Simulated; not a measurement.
Basis sets compared for Al(PMe3)H3 (C3H12AlP). Charge 0, multiplicity 1. Geometry r2SCAN-D4/def2-SVP. The program on 4 threads of Intel Xeon 6975P-C on a shared host; times are rough, and most runs start from earlier orbitals.

```
atom   x (Å)   y (Å)   z (Å)
 Al1   2.053  -0.180  -1.301
  C2  -1.548  -0.080  -0.986
  C3  -0.228  -1.311   1.268
  C4  -0.171   1.560   0.952
  P5  -0.015   0.000   0.009
  H6  -2.447   0.008  -0.356
  H7  -1.576  -1.035  -1.532
  H8  -1.540   0.734  -1.727
  H9  -0.227  -2.293   0.771
 H10   0.623  -1.282   1.966
 H11  -1.167  -1.185   1.831
 H12   0.680   1.650   1.644
 H13  -0.133   2.409   0.254
 H14  -1.113   1.597   1.524
 H15   1.867   1.107  -2.249
 H16   1.819  -1.629  -1.961
 H17   3.124  -0.072  -0.106
```

Another isomer (singlet) lies 0.07 eV lower at PBE-D4/def2-SVP; other spin states weren't run for this one.

Binding counts from free atoms (Al doublet, C triplet, P quartet, H doublet) in the same basis, without a counterpoise term.

| level | functions | energy (Eh) | HOMO (eV) | LUMO (eV) | binding per atom (eV) | wall time |
| --- | --- | --- | --- | --- | --- | --- |
| PBE-D4/def2-SVP | 138 | -704.5815 | -6.06 | 0.01 | 3.55 | 0.95 s |
| PBE0-D4/def2-SVP | 138 | -704.6725 | -7.32 | 0.79 | 3.52 | 1.1 s |

(1) Estimate the rows for PBE-D4/def2-TZVP (with forces), PBE0-D4/def2-TZVP.

## Answers

(1) 
```csv
level,functions,energy (Eh),HOMO (eV),LUMO (eV),binding per atom (eV),wall time
PBE-D4/def2-TZVP (with forces),239,-704.9235,-6.13,-0.34,3.54,1.8 s
PBE0-D4/def2-TZVP,239,-705.0074,-7.36,0.41,3.51,2.2 s
```
